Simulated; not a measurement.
Results of a calculation; reference values are marked as such.
Species: Rn. Configuration: [Hg] 6p5 7s1 (not the ground configuration). Level of theory: scalar-relativistic Kohn-Sham, r2SCAN, spin-polarised, spherical densities, finite nucleus; open shells are filled with parallel spins first (spin-orbit coupling, left out, can overturn this in heavy ions); meta-GGA in the generalised Kohn-Sham scheme; Fermi nuclear charge, rms radius 5.6915 fm (a radial shooting solver on a logarithmic mesh with Libxc functionals).

Normalised radial functions P(r) = r R(r), r in bohr:

```
   r/bohr * 5d down, o 6s up, + 6p down (the largest magnitude, 1.11, reaches the edge; | marks zero, & curves that meet)
 0.000689                             &o
0.0009565                             &o
 0.001328                             &o
 0.001843                             & o
 0.002559                             & o
 0.003552                             & o
 0.004931                             & o
 0.006845                             *+o
 0.009502                             *+o
  0.01319                             *o+
  0.01831                             o*+
  0.02542                           o | *+
  0.03529                         o   |  &
  0.04938                          o  | +   *
  0.06855                             &       *
  0.09516                          +  |   o     *
   0.1321                         +   |    o *
   0.1834                           * &
   0.2546                 *    o      |    +
   0.3534                *        o   |    +
   0.4906                          +  |*     o
    0.681                    +        |          o        *
   0.9453                          +o |                          *
    1.312           o                 |        +          *
    1.822        o                    |         *       +
    2.549                o            |  *            +
    3.539                         o   *        +
    4.912                            o*  +
    6.819                             &+
    9.467                             &
    13.14                             &
    18.24                             &
```

5d down: eigenvalue -51.619 eV, 2 radial nodes at r = 0.171, 0.480 bohr, <r> = 1.07 bohr, 90 % of the charge inside 1.59 bohr. 6s up: eigenvalue -26.774 eV, 5 radial nodes at r = 0.0173, 0.0702, 0.180, 0.402, 0.907 bohr, <r> = 1.85 bohr, 90 % of the charge inside 2.67 bohr. 6p down: eigenvalue -10.805 eV, 4 radial nodes at r = 0.0650, 0.186, 0.436, 1.04 bohr, <r> = 2.37 bohr, 90 % of the charge inside 3.48 bohr.

Timing: the run behind this took 0.33 s (wall time) on one thread (processor not recorded).
